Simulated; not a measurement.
Trial structure: WS, multiplicity 5.

```xyz
2

W      0.0020     0.0238    -1.2099
S     -0.0020    -0.0238     1.2099
```
Charge 0, spin multiplicity 5.

Task: What does the optimisation end at, by CAM-B3LYP/def2-TZVP with def2 ECPs, unrestricted as run?

Result: After 5 energy evaluations the energy has fallen by 71.3 kJ/mol and the intended bonds are there. The end point (C∞v): minimum.

Final geometry:
Bond lengths (Å): W1–S2 2.125.

At this level the state lies 11.42 kJ/mol above the end found at multiplicity 3 (<S²> = 2.11). At the quintet's end point <S²> = 6.07. Spin–orbit coupling is left out, which matters for heavy atoms. Bonds are judged by distance (1.2 times the sum of covalent radii, 1.32 for bridging hydrogen, 1.5 where pieces are held stiffly; atoms across a flat four-ring of two O, N, S or halogen bridges, and doubly bridged s-block atoms, are not joined).
